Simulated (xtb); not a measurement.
xtb input (GFN1-xTB):

```bash
xtb mol.xyz --gfn 1 --sp --chrg 0 --uhf 2
```
mol.xyz:
```
3

Mo     0.04057391     0.00758970     0.01736898
H     -0.63584112    -1.52723350    -0.27210965
H     -1.06826297     1.20846624    -0.45738752
```

Output:

```
           -------------------------------------------------
          |                Calculation Setup                |
           -------------------------------------------------

           -------------------------------------------------
          |                 G F N 1 - x T B                 |
           -------------------------------------------------

        Reference                      10.1021/acs.jctc.7b00118
      * Hamiltonian:
        H0-scaling (s, p, d)           1.850000    2.250000    2.000000
        zeta-weighting                 0.000000
      * Dispersion:
        s8                             2.400000
        a1                             0.630000
        a2                             5.000000
        s9                             0.000000
      * Repulsion:
        kExp                           1.500000
        rExp                           1.000000
      * Coulomb:
        alpha                          2.000000
        third order                    atomic
        anisotropic                    false
      * Halogen bond correction:
        rad-scale                      1.300000
        damping                        0.440000

          ...................................................
          :                      SETUP                      :
          :.................................................:
          :  # basis functions                  14          :
          :  # atomic orbitals                  13          :
          :  # shells                            7          :
          :  # electrons                         8          :
          :  # halogen bonds                     0          :
          :  max. iterations                   250          :
          :  Hamiltonian                  GFN1-xTB          :
          :  restarted?                      false          :
          :  GBSA solvation                  false          :
          :  PC potential                    false          :
          :  electronic temp.          300.0000000     K    :
          :  accuracy                    1.0000000          :
          :  -> integral cutoff          0.2500000E+02      :
          :  -> integral neglect         0.1000000E-07      :
          :  -> SCF convergence          0.1000000E-05 Eh   :
          :  -> wf. convergence          0.2000000E-04 e    :
          :  Broyden damping             0.4000000          :
          :  net charge                          0          :
          :  unpaired electrons                  2          :
          ...................................................

 iter      E             dE          RMSdq      gap      omega  full diag
   1     -3.0012005 -0.300120E+01  0.735E+00    0.00       0.0  T
   2     -3.0030621 -0.186157E-02  0.412E+00    0.00       1.0  T
   3     -3.0032653 -0.203207E-03  0.275E-01    0.00       1.0  T
   4     -3.0033116 -0.462833E-04  0.814E-02    0.00       1.0  T
   5     -3.0033116 -0.747225E-08  0.115E-02    0.00       5.0  T
   6     -3.0033116 -0.134532E-08  0.626E-05    0.00     923.0  T
   7     -3.0033116 -0.563993E-13  0.159E-06    0.00   36329.8  T

   *** convergence criteria satisfied after 7 iterations ***

         #    Occupation            Energy/Eh            Energy/eV
      -------------------------------------------------------------
         1        2.0000           -0.5073156             -13.8048
         2        2.0000           -0.4552345             -12.3876
         3        1.4763           -0.3600711              -9.7980
         4        0.8412           -0.3582882              -9.7495
         5        0.8412           -0.3582882              -9.7495 (HOMO)
         6        0.8412           -0.3582882              -9.7495 (LUMO)
         7                         -0.3313491              -9.0165
         8                         -0.2610964              -7.1048
         9                         -0.2077444              -5.6530
        10                         -0.0454340              -1.2363
       ...                                ...                  ...
        13                          0.5145275              14.0010
      -------------------------------------------------------------
                  HL-Gap            0.0000000 Eh            0.0000 eV
             Fermi-level           -0.3587251 Eh           -9.7614 eV

 transition dipole moment (au) for excitation:           4           5
     X       Y       Z
  -0.0000   0.0000  -0.0000  total (au/Debye):    0.000   0.000
 dE (eV)             :    0.000
 oscillator strength :  0.44321E-46

 SCC (total)                   0 d,  0 h,  0 min,  0.002 sec
 SCC setup                      ...        0 min,  0.000 sec (  3.148%)
 Dispersion                     ...        0 min,  0.000 sec (  0.945%)
 classical contributions        ...        0 min,  0.000 sec (  0.798%)
 integral evaluation            ...        0 min,  0.000 sec ( 18.422%)
 iterations                     ...        0 min,  0.001 sec ( 31.664%)
 molecular gradient             ...        0 min,  0.000 sec ( 17.621%)
 printout                       ...        0 min,  0.000 sec ( 26.972%)

         :::::::::::::::::::::::::::::::::::::::::::::::::::::
         ::                     SUMMARY                     ::
         :::::::::::::::::::::::::::::::::::::::::::::::::::::
         :: total energy              -2.996673456649 Eh    ::
         :: gradient norm              0.033950565837 Eh/a0 ::
         :: HOMO-LUMO gap              0.000000000000 eV    ::
         ::.................................................::
         :: SCC energy                -3.003311575686 Eh    ::
         :: -> electrostatic           0.029086407941 Eh    ::
         :: repulsion energy           0.007009120141 Eh    ::
         :: dispersion energy         -0.000371001104 Eh    ::
         :: halogen bond corr.         0.000000000000 Eh    ::
         :: add. restraining           0.000000000000 Eh    ::
         :: total charge              -0.000000000000 e     ::
         :::::::::::::::::::::::::::::::::::::::::::::::::::::

           -------------------------------------------------
          |                Property Printout                |
           -------------------------------------------------

    * Orbital Energies and Occupations

         #    Occupation            Energy/Eh            Energy/eV
      -------------------------------------------------------------
         1        2.0000           -0.5073156             -13.8048
         2        2.0000           -0.4552345             -12.3876
         3        1.4763           -0.3600711              -9.7980
         4        0.8412           -0.3582882              -9.7495
         5        0.8412           -0.3582882              -9.7495 (HOMO)
         6        0.8412           -0.3582882              -9.7495 (LUMO)
         7                         -0.3313491              -9.0165
         8                         -0.2610964              -7.1048
         9                         -0.2077444              -5.6530
        10                         -0.0454340              -1.2363
        11                         -0.0385441              -1.0488
        12                          0.4502250              12.2512
        13                          0.5145275              14.0010
      -------------------------------------------------------------
                  HL-Gap            0.0000000 Eh            0.0000 eV
             Fermi-level           -0.3587251 Eh           -9.7614 eV

  Mulliken/CM5 charges         n(s)   n(p)   n(d)
     1Mo    0.36174  0.34815   0.925  0.521  4.192
     2H    -0.18087 -0.17408   1.181  0.000  0.000
     3H    -0.18087 -0.17408   1.181  0.000  0.000

Wiberg/Mayer (AO) data.
Note: The following floating-point exceptions are signalling: IEEE_DENORMAL
normal termination of xtb
largest (>0.10) Wiberg bond orders for each atom

 ---------------------------------------------------------------------------
     #   Z sym  total        # sym  WBO       # sym  WBO       # sym  WBO
 ---------------------------------------------------------------------------
     1  42 Mo   1.951 --     3 H    0.976     2 H    0.976
     2   1 H    0.982 --     1 Mo   0.976
     3   1 H    0.982 --     1 Mo   0.976
 ---------------------------------------------------------------------------

Topologies differ in total number of bonds
Writing topology from bond orders to xtbtopo.mol

 dipole moment from electron density (au)
     X       Y       Z
   2.2652   0.4237   0.9697  total (Debye):    6.355

           -------------------------------------------------
          | TOTAL ENERGY               -2.996673456649 Eh   |
          | GRADIENT NORM               0.033950565837 Eh/α |
          | HOMO-LUMO GAP               0.000000000000 eV   |
           -------------------------------------------------

------------------------------------------------------------------------
------------------------------------------------------------------------
 total:
 SCF:
```
